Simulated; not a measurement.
All-electron atom: F6+ in [He] 2s1. All-electron calculation, non-relativistic Kohn-Sham, r2SCAN, spin-polarised, spherical densities, point nucleus; open shells are filled with parallel spins first; meta-GGA in the generalised Kohn-Sham scheme. Program: a radial shooting solver on a logarithmic mesh with Libxc functionals.

Local quantities along the radius. ELF = 1/(1 + alpha^2) is the electron localisation function; alpha = (tau - tau_W)/tau_unif compares the Pauli kinetic energy density with that of the uniform gas (summed over spins); -r V(r) is the screened charge that the Kohn-Sham potential of spin up presents (atomic units); r v_xc is r times the local exchange-correlation potential of spin up (hartree bohr, multiplicative part alone).

| r (bohr) | ELF | alpha | -r V(r) | r v_xc |
|---|---|---|---|---|
| 0.005566 | 1.000 | 1.188e-06 | 8.972 | -0.07873 |
| 0.006176 | 1.000 | 1.481e-06 | 8.965 | -0.08389 |
| 0.006908 | 1.000 | 1.881e-06 | 8.957 | -0.09004 |
| 0.007665 | 1.000 | 2.353e-06 | 8.949 | -0.09633 |
| 0.008573 | 1.000 | 3.001e-06 | 8.940 | -0.1038 |
| 0.009513 | 1.000 | 3.769e-06 | 8.929 | -0.1115 |
| 0.01064 | 1.000 | 4.828e-06 | 8.917 | -0.1205 |
| 0.01181 | 1.000 | 6.092e-06 | 8.904 | -0.1298 |
| 0.01321 | 1.000 | 7.849e-06 | 8.889 | -0.1407 |
| 0.01465 | 1.000 | 9.963e-06 | 8.873 | -0.1518 |
| 0.01639 | 1.000 | 0.00001293 | 8.853 | -0.1648 |
| 0.01819 | 1.000 | 0.00001653 | 8.833 | -0.1780 |
| 0.02034 | 1.000 | 0.00002164 | 8.809 | -0.1934 |
| 0.02257 | 1.000 | 0.00002793 | 8.784 | -0.2090 |
| 0.02504 | 1.000 | 0.00003623 | 8.756 | -0.2257 |
| 0.02801 | 1.000 | 0.00004825 | 8.723 | -0.2451 |
| 0.03108 | 1.000 | 0.00006338 | 8.688 | -0.2644 |
| 0.03477 | 1.000 | 0.00008571 | 8.647 | -0.2865 |
| 0.03858 | 1.000 | 0.0001144 | 8.605 | -0.3083 |
| 0.04315 | 1.000 | 0.0001576 | 8.556 | -0.3330 |
| 0.04788 | 1.000 | 0.0002145 | 8.505 | -0.3570 |
| 0.05355 | 1.000 | 0.0003026 | 8.446 | -0.3838 |
| 0.05942 | 1.000 | 0.0004220 | 8.386 | -0.4093 |
| 0.06646 | 1.000 | 0.0006130 | 8.317 | -0.4370 |
| 0.07375 | 1.000 | 0.0008812 | 8.249 | -0.4628 |
| 0.08249 | 1.000 | 0.001328 | 8.171 | -0.4899 |
| 0.09153 | 1.000 | 0.001983 | 8.094 | -0.5141 |
| 0.1016 | 1.000 | 0.003025 | 8.015 | -0.5368 |
| 0.1136 | 1.000 | 0.004899 | 7.928 | -0.5591 |
| 0.126 | 1.000 | 0.007882 | 7.845 | -0.5773 |
| 0.141 | 1.000 | 0.01361 | 7.757 | -0.5946 |
| 0.1564 | 0.999 | 0.02338 | 7.678 | -0.6101 |
| 0.175 | 0.998 | 0.04365 | 7.605 | -0.6324 |
| 0.1942 | 0.993 | 0.08108 | 7.559 | -0.6706 |
| 0.2172 | 0.974 | 0.1648 | 7.528 | -0.7229 |
| 0.241 | 0.901 | 0.3306 | 7.261 | -0.5268 |
| 0.2695 | 0.651 | 0.7323 | 6.659 | 0.003002 |
| 0.2991 | 0.311 | 1.490 | 6.838 | -0.2383 |
| 0.3318 | 0.120 | 2.702 | 6.905 | -0.3655 |
| 0.3712 | 0.063 | 3.866 | 6.894 | -0.4184 |
| 0.4118 | 0.071 | 3.623 | 6.863 | -0.4455 |
| 0.4606 | 0.176 | 2.163 | 6.765 | -0.4096 |
| 0.5111 | 0.502 | 0.9960 | 7.064 | -0.7653 |
| 0.5717 | 0.856 | 0.4094 | 6.801 | -0.5617 |
| 0.6344 | 0.970 | 0.1766 | 6.835 | -0.6480 |
| 0.7096 | 0.995 | 0.06972 | 6.816 | -0.6783 |
| 0.7873 | 0.999 | 0.02939 | 6.781 | -0.6834 |
| 0.8806 | 1.000 | 0.01158 | 6.735 | -0.6711 |
| 0.9771 | 1.000 | 0.004845 | 6.682 | -0.6426 |
| 1.093 | 1.000 | 0.001871 | 6.615 | -0.5933 |
| 1.213 | 1.000 | 0.0007582 | 6.541 | -0.5291 |
| 1.346 | 1.000 | 0.0002998 | 6.449 | -0.4436 |
| 1.505 | 1.000 | 0.0001068 | 6.318 | -0.3161 |
| 1.67 | 1.000 | 0.00003954 | 6.141 | -0.1399 |
| 1.868 | 1.000 | 0.00001303 | 5.834 | 0.1661 |
| 2.073 | 1.000 | 4.479e-06 | 5.410 | 0.5901 |
| 2.318 | 1.000 | 1.342e-06 | 5.039 | 0.9611 |
| 2.572 | 1.000 | 3.963e-07 | 5.181 | 0.8188 |

On this mesh the ELF has minima near r = 0.37 bohr, which separate the shells.

Time and hardware: the run behind this took 0.09 s of wall time on one thread (processor not recorded).
